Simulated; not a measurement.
Values are calculated unless marked as measured or tabulated.
All-electron atom: O2+ in [He] 2s2 2p2. Code: a radial shooting solver on a logarithmic mesh with Libxc functionals. Model: scalar-relativistic Kohn-Sham, BLYP, spin-polarised, spherical densities, finite nucleus; open shells are filled with parallel spins first; Fermi nuclear charge, rms radius 2.6991 fm.

Unscreened Slater integrals over Kohn-Sham orbitals (cm^-1). They are taken over the spin-up orbitals.

\begin{tabular}{lr}
integral & value \\ \hline
F0(2p,2p) & 204120 \\
F2(2p,2p) & 94409 \\
F0(2p,2s) & 198430 \\
G1(2p,2s) & 120390 \\
F0(2p,1s) & 286650 \\
G1(2p,1s) & 35595 \\
F0(2s,2s) & 194980 \\
F0(2s,1s) & 275090 \\
G0(2s,1s) & 22072 \\
F0(1s,1s) & 1036500 \\
\end{tabular}

Derived for the open shells (J is the average intra-shell exchange parameter used in DFT+U). 2p: J = F2/5 = 18880 cm^-1; in LS coupling 1D lies 6 F2/25 = 22660 cm^-1 above 3P.

Cost: the run behind this needed 0.13 s (wall time) on one thread (processor not recorded).
